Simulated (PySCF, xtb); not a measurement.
Al2(mu-OH)2(F)4 (Al₂F₄H₂O₂), SMILES [OH][Al]([F])[F].[OH][Al]([F])[F] (of the two monomers; the molecule is their bridged dimer), neutral, multiplicity 1.

GFN2-xTB (xtb) at its own geometry gives an orbital gap of 7.42 eV and a dipole moment of 0.00 D.

Geometry optimised at B3LYP-D3(BJ)/def2-SVP. The geometry has at least one imaginary mode, so it is a saddle point at that level. The isomer is the one that the SMILES or the coordinates give; other isomers of the formula were not compared. Other conformers were not sampled.

**Question.** What does r2SCAN/def2-TZVP run with PySCF give? (An estimate is asked for; the answer gives what the named calculation found.)

**Answer.** gap 8.12 eV (levels -9.40 and -1.28 eV), dipole 0.00 D.
